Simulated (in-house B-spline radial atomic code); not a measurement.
Checks on a self-consistent run for Lr IX (Lr8+), [Rn] 5f8 6d1. Method: Dirac-Hartree-Fock, average of configuration, Fermi nucleus of rms radius 5.94651 fm. Calculated with a radial B-spline atomic code at the basis-set limit.

```
orbital       q       ε (Eh)     <1/r>         <r²>  small-component weight
  1s1/2       2  -5671.50181   152.528  0.000187021                 0.16672
  2s1/2       2  -1120.11195   39.6924   0.00269831                0.040273
  2p1/2       2  -1084.12162   39.7606   0.00180552                0.040563
  2p3/2       4   -832.92716   25.9976   0.00295618                0.032463
  3s1/2       2   -300.14859   14.2062    0.0175722                0.014048
  3p1/2       2   -283.56270   14.1315    0.0155915                0.014038
  3p3/2       4   -223.50501   10.4848    0.0215615                0.011666
  3d3/2       4   -198.04482   10.3658    0.0159879                 0.01152
  3d5/2       6   -186.86577   9.72742    0.0175399                0.010971
  4s1/2       2    -87.09366   6.07598    0.0796843               0.0052998
  4p1/2       2    -79.28449   5.97119    0.0783589               0.0052058
  4p3/2       4    -62.57180   4.75653     0.102726               0.0043471
  4d3/2       4    -50.36747   4.57767    0.0993902               0.0041099
  4d5/2       6    -47.43990   4.35223      0.10673               0.0039053
  5s1/2       2    -25.09151   2.75375     0.322127                 0.00185
  5p1/2       2    -21.70693   2.64577     0.340664               0.0017499
  5p3/2       4    -17.24030   2.19559     0.440669                0.001435
  4f5/2       6    -31.37208   4.10866    0.0951233               0.0035341
  4f7/2       8    -30.55524   4.02456     0.098448               0.0034493
  5d3/2       4    -12.15547   1.98756     0.516706               0.0012169
  5d5/2       6    -11.46875    1.8997     0.554531               0.0011442
  6s1/2       2     -7.62570   1.24457      1.34816              0.00054663
  6p1/2       2     -6.34712   1.16112      1.52701              0.00048988
  6p3/2       4     -5.31261  0.977898      1.98962              0.00038105
  5f5/2  3.4286     -5.74444   1.53375     0.818298              0.00078543
  5f7/2  4.5714     -5.62033   1.50206     0.848752              0.00075967
  6d3/2     0.4     -3.81253  0.813358      2.80632              0.00027521
  6d5/2     0.6     -3.70919  0.781798      2.99333              0.00025743
```

Electron-electron repulsion V_ee = 12750.7898 hartree.

Question: What total energy follows from the eigenvalues?

Answer: The eigenvalues count the repulsion twice, so E = Σqε - V_ee = -24938.150 - 12750.790 = -37688.940 hartree; the run printed -37688.940.

Question: Does the Dirac virial theorem hold?

Answer: For a point nucleus E = -2c²Σq·w, with w the small-component weight. Here Σq·w = 1.0015 and c = 137.0360, so the ratio E/(-2c²Σq·w) is 1.002009; the finite nucleus accounts for the departure from 1.

Question: What diamagnetic shielding (Lamb formula) and susceptibility (Langevin formula) do the radii give?

Answer: σ = (α²/3)Σq<1/r> = 971.36/(3·137.036²) = 17242 ppm, and χ = -0.79199×10⁻⁶·Σq<r²> = -27.93×10⁻⁶ cm³/mol with Σq<r²> = 35.261 bohr². Both are non-relativistic formulas without the paramagnetism of open shells; for so heavy an element the full relativistic shielding is larger by tens of per cent and can be twice as large.

Cost: the calculation behind this took 1.8 s on one thread (processor not recorded).
